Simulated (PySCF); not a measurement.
Isomers of C7H6FNSi, one GFN2-xTB conformer each. Single-point energies are computed at PBE0/pcSseg-1 (PySCF, gas phase, no added dispersion term), electronic only.

```json
{"SMILES": "N#C[SiH2]/C=C1C=CC/1=C/F", "GFN2-xTB relative energy (kcal/mol)": "59.8"}
{"SMILES": "N#C/C=C1C=C/C(=C/F)[SiH2]/1", "GFN2-xTB relative energy (kcal/mol)": "24.8"}
{"SMILES": "N#C[SiH2]c1ccc(F)cc1", "GFN2-xTB relative energy (kcal/mol)": "0.0"}
{"SMILES": "N#C[SiH2]/C=C1C=CC/1=C\\F", "GFN2-xTB relative energy (kcal/mol)": "60.9"}
```

Conformers: `[N:1]#[C:2][SiH2:3]/[CH:4]=[C:5]1[CH:6]=[CH:7][C:8]/1=[CH:9]/[F:10]` with C2–Si3–C4–C5 178°; `[N:1]#[C:2][SiH2:3][c:4]1[cH:5][cH:6][c:7]([F:8])[cH:9][cH:10]1` with C2–Si3–C4–C5 -74°; `[N:1]#[C:2][SiH2:3]/[CH:4]=[C:5]1[CH:6]=[CH:7][C:8]/1=[CH:9]\[F:10]` with C2–Si3–C4–C5 58°.

Task: What does PBE0/pcSseg-1 give for the same structures?

Result: 
```
                     SMILES  PBE0/pcSseg-1 E (Eh)  PBE0/pcSseg-1 (kcal/mol)  GFN2-xTB (kcal/mol)  point group
       N#C[SiH2]c1ccc(F)cc1            -713.77210                       0.0                  0.0           C1
N#C/C=C1C=C/C(=C/F)[SiH2]/1            -713.71562                      35.4                 24.8           Cs
   N#C[SiH2]/C=C1C=CC/1=C/F            -713.66681                      66.1                 59.8      near Cs
   N#C[SiH2]/C=C1C=CC/1=C\F            -713.66548                      66.9                 60.9           C1
```

Both levels put the same isomer lowest; measured from each level's own lowest isomer, the values differ by up to 10.6 kcal/mol (N#C/C=C1C=C/C(=C/F)[SiH2]/1: 24.8 against 35.4). As drawn, the lowest has an aromatic ring, which the highest lacks; the highest has a four-membered ring and a C=C bond outside aromatic rings, which the lowest lacks. Neighbours under 2.5 kcal/mol apart (N#C[SiH2]/C=C1C=CC/1=C/F and N#C[SiH2]/C=C1C=CC/1=C\F) can change places with a better method, another conformer or zero-point energy. N#C[SiH2]/C=C1C=CC/1=C/F and N#C[SiH2]/C=C1C=CC/1=C\F are stereoisomers, 0.8 kcal/mol apart in the conformers taken.

Task: Which frontier levels, dipoles and rotational constants go with these structures?

Result: 
```json
{"SMILES": "N#C[SiH2]c1ccc(F)cc1", "HOMO (eV, PBE0/pcSseg-1)": "-7.80", "LUMO (eV)": "-1.18", "dipole (D)": "3.59", "A, B, C (MHz)": "2870, 549.8, 523.0"}
{"SMILES": "N#C/C=C1C=C/C(=C/F)[SiH2]/1", "HOMO (eV, PBE0/pcSseg-1)": "-6.78", "LUMO (eV)": "-2.39", "dipole (D)": "5.34", "A, B, C (MHz)": "2576, 647.0, 520.3"}
{"SMILES": "N#C[SiH2]/C=C1C=CC/1=C/F", "HOMO (eV, PBE0/pcSseg-1)": "-7.25", "LUMO (eV)": "-1.72", "dipole (D)": "6.12", "A, B, C (MHz)": "2133, 654.9, 504.2"}
{"SMILES": "N#C[SiH2]/C=C1C=CC/1=C\\F", "HOMO (eV, PBE0/pcSseg-1)": "-7.12", "LUMO (eV)": "-1.79", "dipole (D)": "4.54", "A, B, C (MHz)": "1456, 851.1, 605.1"}
```

Cost: 4 timed runs behind this (PBE0/pcSseg-1 NMR shielding; inputs of 16 atoms) needed 70 to 86 s of wall time each, on one thread of Arm Neoverse N1. The hosts were shared with other jobs.
